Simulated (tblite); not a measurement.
Compound: C₆H₉ClO.
Geometry (GFN2-xTB, Å), atoms numbered from 1 in this order:
```xyz
17
C6H9ClO angstrom
C     -1.3284   -0.0111    1.0852
C     -0.3764   -0.0722   -0.0833
C     -0.8901    0.6217   -1.3236
C      0.5057   -1.2548   -0.2424
C      1.1341    0.0677    0.1652
C      1.6410    0.1979    1.5208
O      1.3555   -0.4154    2.4983
Cl     2.8573    1.4987    1.6374
H     -2.2511   -0.5295    0.8296
H     -1.5705    1.0231    1.3242
H     -0.9032   -0.4808    1.9672
H     -1.8373    0.1787   -1.6266
H     -0.1878    0.5273   -2.1480
H     -1.0567    1.6795   -1.1280
H      0.7387   -1.6195   -1.2313
H      0.4743   -2.0186    0.5199
H      1.6880    0.6192   -0.5814
```

Computed values, GFN2-xTB/tblite, gas phase, harmonic and unscaled. This tight-binding method is rough: wavenumbers can miss measured ones by several per cent, in bad cases by 10 to 20. One conformer, not necessarily the lowest.

Harmonic wavenumbers (cm⁻¹): 52.9, 127.7, 157.3, 172.4, 207.8, 290.8, 313.4, 365.4, 391.1, 415.8, 448.7, 622.0, 719.9, 744.7, 855.6, 903.7, 915.9, 976.2, 986.0, 1011.2, 1037.9, 1067.8, 1093.7, 1123.6, 1127.2, 1260.0, 1311.8, 1386.7, 1409.1, 1421.5, 1459.7, 1481.8, 1483.5, 1494.0, 1500.3, 1811.3, 3021.8, 3024.5, 3028.1, 3033.7, 3044.5, 3064.6, 3077.1, 3089.6, 3109.2.

A = 3009, B = 1056, C = 956.6 MHz; mass 132.034 u (most abundant isotopes); point group C1, symmetry number 1.

Problem. What is the zero-point energy?

Solution. ½Σν̃ = 29821 cm⁻¹ = 85.26 kcal/mol.

Problem. What is S at 400 K and 1 bar for an ideal gas of classical rigid rotors and harmonic oscillators?

Solution. Translation 42.03, rotation 29.92, vibration 32.53: S = 104.5 cal/(mol K).

Problem. And Cp and H(400 K) − H(0)?

Solution. Cp = 43.04 cal/(mol K), of which vibrations give 35.09 (their classical limit is 45 R = 89.4); H(400 K) − H(0) = 10.20 kcal/mol without the zero-point energy, 7.02 from vibrations.

Problem. How do the functions run with temperature in this model?

Solution. 
| T (K) | S (cal/(mol K)) | Cp (cal/(mol K)) | H − H(0) (kcal/mol) | G − H(0) (kcal/mol) | ln q(vib) |
| --- | --- | --- | --- | --- | --- |
| 50 | 57.2 | 11.4 | 0.46 | -2.40 | 0.29 |
| 100 | 66.8 | 16.7 | 1.16 | -5.52 | 1.09 |
| 298.15 | 93.2 | 34.3 | 6.25 | -21.52 | 5.29 |
| 373.15 | 101.6 | 40.8 | 9.07 | -28.83 | 6.94 |
| 500 | 114.9 | 50.5 | 14.89 | -42.57 | 9.74 |
| 750 | 138.2 | 64.2 | 29.35 | -74.29 | 15.12 |
| 1000 | 157.9 | 73.1 | 46.58 | -111.37 | 20.17 |

q(vib) and H(0) count from the zero-point level.

Problem. What must be added to the electronic energy to get the Gibbs energy at 400 K and 1 bar?

Solution. ZPE + [H(400 K) − H(0)] − T·S = 85.26 + 10.20 − 41.80 = 53.66 kcal/mol.

Hindered rotation and anharmonicity are outside this model. Other conformers, if any are populated, would add a mixing term that is left out. The structure is chiral; the term R ln 2 for an equal mix with its mirror image is left out.

The GFN2-xTB harmonic vibrations run behind this (17 atoms in its input) took 0.57 s on one thread of Arm Neoverse V1. The host was shared with other jobs, which can slow a run.
